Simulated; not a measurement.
Species: Ac I. Configuration: [Rn] 6d2.5 7p0.5 (fractional occupations, a model configuration). Calculated with a radial shooting solver on a logarithmic mesh with Libxc functionals: Dirac Kohn-Sham, PBE, spin-unpolarised, spherical densities, point nucleus; open shells fill j = l - 1/2 first. Some entries of the table are withheld. Estimate them.

orbital  occ.  eigenvalue (hartree)  <r^2> (bohr^2)  r(max) (bohr)
1s1/2       2             -3928.138       0.0002867       0.008600
2s1/2       2             -724.3225        0.004250        0.05100
2p1/2       2             -697.5107        0.002950        0.03671
2p3/2       4             -578.0224        0.004120        0.04527
3s1/2       2             -180.5453         0.02749         0.1438
3p1/2       2             -168.4102             (1)         0.1334
3p3/2       4             -141.1248             (2)         0.1504
3d3/2       4             -121.7455         0.02335         0.1160
3d5/2       6             -116.1198         0.02500         0.1206
4s1/2       2             -44.82025          0.1287         0.3208
4p1/2       2             -39.41753          0.1290         0.3172
4p3/2       4             -32.42836          0.1575         0.3507
4d3/2       4             -23.77549          0.1587            (3)
4d5/2       6             -22.48060          0.1680            (4)
4f5/2       6             -11.14316          0.1666         0.3000
4f7/2       8             -10.81705          0.1714         0.3043
5s1/2       2              -9.57374          0.5712         0.6750
5p1/2       2              -7.54362          0.6284            (5)
5p3/2       4              -5.97661          0.7697            (6)
5d3/2       4              -3.02465           1.016         0.8440
5d5/2       6              -2.79783           1.080         0.8684
6s1/2       2              -1.44559           2.889          1.466
6p1/2       2                   (7)           3.725            (8)
6p3/2       4                   (9)           4.808           (10)
6d3/2     2.5              -0.07560           16.11          2.641
6d5/2       0              -0.06331           18.62          2.784
7p1/2     0.5              -0.05462           42.70          5.027
7p3/2       0              -0.03980           56.88          5.804

Answer. 
(1) 3p1/2 <r^2> (bohr^2): 0.02479
(2) 3p3/2 <r^2> (bohr^2): 0.03097
(3) 4d3/2 r(max) (bohr): 0.3393
(4) 4d5/2 r(max) (bohr): 0.3491
(5) 5p1/2 r(max) (bohr): 0.6979
(6) 5p3/2 r(max) (bohr): 0.7700
(7) 6p1/2 eigenvalue (hartree): -0.88753
(8) 6p1/2 r(max) (bohr): 1.617
(9) 6p3/2 eigenvalue (hartree): -0.64527
(10) 6p3/2 r(max) (bohr): 1.816

Timing: the run behind this took 0.29 s on one thread (processor not recorded).
